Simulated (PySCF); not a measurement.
OW (SMILES [O]=[W]), triplet, geometry from GFN2-xTB (such geometries of metal compounds can be far from the true shape) (core potentials on W).

Here is a job for PySCF.
```python
from pyscf import gto, scf, dft

mol = gto.Mole()
mol.atom = '''
    W    -0.00000000   -0.00000000   -0.16586381
    O     0.00000000    0.00000000    1.53424026
'''
mol.basis = 'def2-svp'
mol.ecp = {'W': 'def2-svp'}
mol.spin = 2
mol.verbose = 4
mol.build()

mf = dft.UKS(mol)
mf.xc = 'pbe'
mf.kernel()
mf.analyze()
```

Problem. Give the total energy at the level PBE/def2-SVP (PySCF).

Solution. -142.1525 Eh

Problem. Predict the dipole moment from PBE/def2-SVP.

Solution. 2.09 D

Problem. What <S^2> does PBE/def2-SVP give?

Solution. 2.045

Problem. Give the number of basis functions at the level PBE/def2-SVP.

Solution. 46

Problem. Give the nuclear repulsion energy at the level PBE/def2-SVP.

Solution. 34.8613 Eh

These values belong to the state on which the SCF converged, which isn't shown to be the lowest.
